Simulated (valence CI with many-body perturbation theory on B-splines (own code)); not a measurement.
**Energy levels of Og105+**

Method: valence CI with perturbative core correlation (CI+MBPT): three valence electrons over a frozen Dirac-Fock core [Ne], a basis of 9 s, 9 p, 8 d, 6 f, 3 g, 1 h functions for each j, with the one-electron correlation potential Σ1 (screened to all orders), the two-electron term Σ2, the three-electron term Σ3, Breit, model QED; selected single and double excitations, second order for the rest, scaled by the run's own slope (own B-spline code, finite nucleus).

The last digits are not significant, and no measured levels were compared; by estimate large intervals hold to a few tenths of a per cent, small ones and those within an open d or f shell to about a per cent. The start configuration was taken from a lighter ion of the sequence.

Levels 1 to 41 of 41, with energies above the lowest level, (3s^2 3p1/2) J=1/2. "Leading %" is the weight of the configuration and term that name the level; weights of strongly mixed levels are sums over their largest components and can fall short, so below about 35 % the name and the second component can differ from the true leading terms, or belong to a minority configuration. In the jj column 3d3/2^4 stands for four electrons in 3d with j = 3/2. Lifetimes count E1, E2, E3, M1 and M2 decay at the calculated energies, and are blank where another channel may lead or the interval is too uncertain; long ones can be off by a factor of two.

| No. | Configuration | Term | J | E (× 10³ cm⁻¹) | Leading % | g | Leading jj | Lifetime |
| --- | --- | --- | --- | --- | --- | --- | --- | --- |
| 1 | 3s2 3p | 2P° | 1/2 | 0.00 | 100 | 0.604 | 3s^2 3p1/2 (100 %) |  |
| 2 | 3s 3p2 | 4P | 1/2 | 2606.3 | 46 | 1.962 | 3s 3p1/2^2 (100 %) | 12.1 ps |
| 3 | 3s2 3p | 2P° | 3/2 | 33297 | 99 | 1.294 | 3s^2 3p3/2 (99 %) | 1.61 ps |
| 4 | 3s 3p2 | 4P | 3/2 | 35388 | 85 | 1.565 | 3s 3p1/2 3p3/2 (99 %) | 241 fs |
| 5 | 3s 3p2 | 2D | 5/2 | 35659 | 66 | 1.289 | 3s 3p1/2 3p3/2 (100 %) | 9.81 ps |
| 6 | 3s 3p2 | 2D | 3/2 | 35923 | 41 | 0.974 | 3s 3p1/2 3p3/2 (79 %) | 10.3 fs |
| 7 | 3s 3p2 | 2P | 1/2 | 36104 | 67 | 1.300 | 3s 3p1/2 3p3/2 (100 %) | 2.61 fs |
| 8 | 3s2 3d | 2D | 3/2 | 36777 | 77 | 0.804 | 3s^2 3d3/2 (77 %) | 1.95 fs |
| 9 | 3s 3p 3d | 4F° | 3/2 | 38387 | 54 | 0.703 | 3s 3p1/2 3d3/2 (80 %) | 117 fs |
| 10 | 3p3 | 2P° | 3/2 | 38615 | 30 | 1.045 | 3p1/2^2 3p3/2 (61 %) | 18.0 fs |
| 11 | 3s 3p 3d | 2F° | 5/2 | 38722 | 39 | 0.971 | 3s 3p1/2 3d3/2 (100 %) | 5.52 ps |
| 12 | 3s 3p 3d | 4D° | 1/2 | 39201 | 51 | 0.413 | 3s 3p1/2 3d3/2 (100 %) | 3.26 fs |
| 13 | 3s 3p 3d | 2P° | 3/2 | 39377 | 25 | 1.212 | 3s 3p1/2 3d3/2 (82 %) | 1.90 fs |
| 14 | 3p2 3d | 2D | 3/2 | 41606 | 44 | 0.759 | 3p1/2^2 3d3/2 (99 %) | 1.38 ps |
| 15 | 3s2 3d | 2D | 5/2 | 42210 | 99 | 1.164 | 3s^2 3d5/2 (99 %) | 211 fs |
| 16 | 3s 3p 3d | 4P° | 5/2 | 44344 | 39 | 1.331 | 3s 3p1/2 3d5/2 (100 %) | 214 fs |
| 17 | 3s 3p 3d | 2F° | 7/2 | 44583 | 43 | 1.197 | 3s 3p1/2 3d5/2 (100 %) | 236 fs |
| 18 | 3s 3p 3d | 2F° | 5/2 | 44753 | 49 | 1.007 | 3s 3p1/2 3d5/2 (100 %) | 208 fs |
| 19 | 3s 3p 3d | 2P° | 3/2 | 44785 | 40 | 1.112 | 3s 3p1/2 3d5/2 (99 %) | 119 fs |
| 20 | 3p2 3d | 2D | 5/2 | 47487 | 38 | 1.165 | 3p1/2^2 3d5/2 (99 %) | 211 fs |
| 21 | 3s 3p2 | 4P | 5/2 | 68865 | 66 | 1.421 | 3s 3p3/2^2 (100 %) | 10.7 fs |
| 22 | 3s 3p2 | 2S | 1/2 | 69425 | 67 | 1.932 | 3s 3p3/2^2 (100 %) | 3.55 fs |
| 23 | 3s 3p2 | 2P | 3/2 | 69518 | 56 | 1.166 | 3s 3p3/2^2 (100 %) | 1.75 fs |
| 24 | 3p3 | 2D° | 5/2 | 71613 | 63 | 1.170 | 3p1/2 3p3/2^2 (63 %) | 5.89 fs |
| 25 | 3p3 | 4S° | 3/2 | 71718 | 49 | 1.418 | 3p1/2 3p3/2^2 (88 %) | 2.47 fs |
| 26 | 3p3 | 2P° | 1/2 | 71975 | 74 | 0.846 | 3p1/2 3p3/2^2 (74 %) | 2.95 fs |
| 27 | 3s 3p 3d | 4D° | 3/2 | 72080 | 43 | 1.212 | 3s 3p3/2 3d3/2 (94 %) | 2.85 fs |
| 28 | 3s 3p 3d | 4P° | 1/2 | 72109 | 68 | 1.853 | 3s 3p3/2 3d3/2 (93 %) | 4.25 fs |
| 29 | 3s 3p 3d | 2F° | 7/2 | 72181 | 50 | 1.166 | 3s 3p3/2 3d3/2 (100 %) | 4.42 fs |
| 30 | 3s 3p 3d | 4F° | 5/2 | 72187 | 26 | 1.126 | 3s 3p3/2 3d3/2 (77 %) | 2.28 fs |
| 31 | 3s 3p 3d | 2D° | 3/2 | 72645 | 55 | 0.982 | 3s 3p3/2 3d3/2 (94 %) | 1.54 fs |
| 32 | 3s 3p 3d | 2F° | 5/2 | 72761 | 56 | 0.971 | 3s 3p3/2 3d3/2 (86 %) | 1.30 fs |
| 33 | 3s 3p 3d | 2P° | 1/2 | 72898 | 55 | 0.595 | 3s 3p3/2 3d3/2 (82 %) | 1.22 fs |
| 34 | 3p2 3d | 2F | 5/2 | 74442 | 45 | 0.931 | 3p1/2 3p3/2 3d3/2 (91 %) | 6.31 fs |
| 35 | 3p2 3d | 4F | 3/2 | 74568 | 41 | 0.848 | 3p1/2 3p3/2 3d3/2 (98 %) | 4.04 fs |
| 36 | 3p2 3d | 4D | 1/2 | 74622 | 80 | 0.150 | 3p1/2 3p3/2 3d3/2 (100 %) | 3.46 fs |
| 37 | 3p2 3d | 2G | 7/2 | 74678 | 59 | 0.972 | 3p1/2 3p3/2 3d3/2 (100 %) | 3.72 fs |
| 38 | 3p2 3d | 2D | 3/2 | 75086 | 27 | 0.985 | 3p1/2 3p3/2 3d3/2 (72 %) | 2.20 fs |
| 39 | 3p2 3d | 2D | 5/2 | 75087 | 29 | 1.082 | 3p1/2 3p3/2 3d3/2 (83 %) | 2.51 fs |
| 40 | 3p2 3d | 2P | 1/2 | 75156 | 30 | 1.676 | 3p1/2 3p3/2 3d3/2 (82 %) | 2.94 fs |
| 41 | 3s 3d2 | 4F | 3/2 | 75494 | 51 | 0.673 | 3s 3d3/2^2 (70 %) | 1.60 fs |

The ionisation energy to 3s2 1S_0 of the next ion comes out as 22809 eV. All 41 levels together are meant to be complete up to 75551 × 10³ cm⁻¹.

Timing: the calculation behind this took 26 s of wall time on one thread of Arm Neoverse N1. The host was shared, so the time is rough.
